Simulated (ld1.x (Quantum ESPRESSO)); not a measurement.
How hard is this Ti PAW potential?

* Element: titanium (Ti)
* Generator: ld1.x (Quantum ESPRESSO) 7.5
* Type: PAW
* Functional: LDA (PZ)
* Relativity: scalar-relativistic
* Frozen core: [Ne]
* Valence charge: 12
* Reference configuration: 3s2 3p6 3d2 4s2 4p0
* Partial waves: 3s (bound): rcut 1.35, rcutus 1.40 bohr; 4s (bound): rcut 1.35, rcutus 1.40 bohr; 3p (bound): rcut 1.90, rcutus 2.20 bohr; 4p (bound, empty): rcut 1.90, rcutus 2.20 bohr; 3d (bound): rcut 1.35, rcutus 1.90 bohr; 3d channel at 2 Ry: rcut 1.35, rcutus 1.90 bohr; 4f channel at 0.4 Ry: rc 2.25 bohr
* Local potential: the f channel
* Core correction: Bessel-smoothed model core, default radius (core density twice the valence density)
* Augmentation charge: PSQ, inside the norm-conserving radii

The pseudo-atom Hamiltonian at the reference potential is diagonalised in spherical Bessel functions j_l(qr) that vanish at 20 bohr, with q² up to the cutoff. All-electron valence levels (Ry): 3s -4.5762, 4s -0.3381, 3p -2.8506, 4p -0.1131, 3d -0.3280.

How do the lowest levels (Ry) of each channel move with the cutoff, and are there ghosts?

```tsv
cutoff (Ry)	s #1	s #2	s #3	p #1	p #2	p #3	d #1	d #2	f #1	f #2	Σ f·Δε (mRy)
8	-4.2197	-0.2915	0.0102	-2.7891	-0.0650	0.0580	-0.0835	0.0613	0.1061	0.2232	1665.6
12	-4.4555	-0.3189	0.0065	-2.8414	-0.0723	0.0556	-0.2309	0.0545	0.1061	0.2232	530.7
15	-4.5130	-0.3265	0.0055	-2.8492	-0.0785	0.0539	-0.2753	0.0534	0.1061	0.2232	264.9
21	-4.5681	-0.3353	0.0044	-2.8503	-0.0955	0.0494	-0.3203	0.0522	0.1061	0.2232	40.5
30	-4.5757	-0.3377	0.0040	-2.8506	-0.1126	0.0453	-0.3276	0.0519	0.1061	0.2232	4.0
40	-4.5760	-0.3384	0.0039	-2.8506	-0.1129	0.0452	-0.3280	0.0517	0.1061	0.2232	1.4
45	-4.5760	-0.3384	0.0039	-2.8507	-0.1132	0.0451	-0.3281	0.0517	0.1061	0.2232	0.8
55	-4.5761	-0.3384	0.0039	-2.8507	-0.1132	0.0451	-0.3282	0.0517	0.1061	0.2232	0.2
400	-4.5762	-0.3384	0.0039	-2.8507	-0.1133	0.0451	-0.3282	0.0517	0.1061	0.2232	0.0
```

Result: no extra level below or beside the all-electron valence levels (s, p, d, f tested); 10 mRy is reached at 30 Ry and 1 mRy at 45 Ry.

Test run stopped at test 7 of 9 (negative rho), 1 before it not solved.

Timing: the run behind this took 2 s on one thread (processor not recorded).
